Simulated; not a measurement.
Reaction (redistribution): `[OH][Zn][O][SiH3]` + `N[SiH2]CCl` → `[OH][Zn][CH2]Cl` + `N[SiH2]O[SiH3]`

Gas-phase electronic energies from the program, PBE0-D4/def2-TZVP geometries. CCSD(T)/CBS is the MP2 limit (def2-TZVPP, def2-QZVPP) plus CCSD(T) − MP2 in def2-TZVPP, frozen cores. DFT in def2-TZVPP. HSE06 is defined as in plane-wave codes. Scalar relativity is left out up to krypton. One conformer a species, not always the lowest.

Is it downhill or uphill in electronic energy at CCSD(T)/CBS, and by how much? (Best estimate.)

The program gave: Downhill: ΔE = -54.2 kJ/mol.

What do these levels give: HSE06, BHLYP, MP2/def2-SVP, CCSD(T)/def2-TZVPP, MP2/def2-QZVPP, SCS-MP2/def2-QZVPP? (An estimate is asked.)

The calculation gave: HSE06 -57.3, BHLYP -61.7, MP2/def2-SVP -36.4, CCSD(T)/def2-TZVPP -54.0, MP2/def2-QZVPP -54.7, SCS-MP2/def2-QZVPP -53.3 kJ/mol.

Largest T1 diagnostic among the species: 0.016.

Leaving LDA and LC-ωPBE aside and taking each functional with its dispersion term where it has one, the values, not all of them listed here, spread over 6.2 kJ/mol, from B3LYP-D4 to ωB97X-V. LDA lies −3.2 kJ/mol from PBE without D4. At CCSD(T), def2-SVP lies +18.4 kJ/mol from the extrapolated value and def2-TZVPP +0.1 kJ/mol.

B3LYP here is the variant with VWN-RPA as its local correlation; programs differ in this.

Wall times of runs on species here (7 to 11 atoms): LC-wPBE/def2-TZVPP single point (3 runs), 1.6 to 3.8 s each; PBE0-D4/def2-TZVP vibrational analysis (4 runs), 68 s to 2.5 min each. They ran on 2 to 4 threads of Arm Neoverse V2 or Intel Xeon 6975P-C (where recorded). Some hosts were shared with other jobs. The program was a development build.
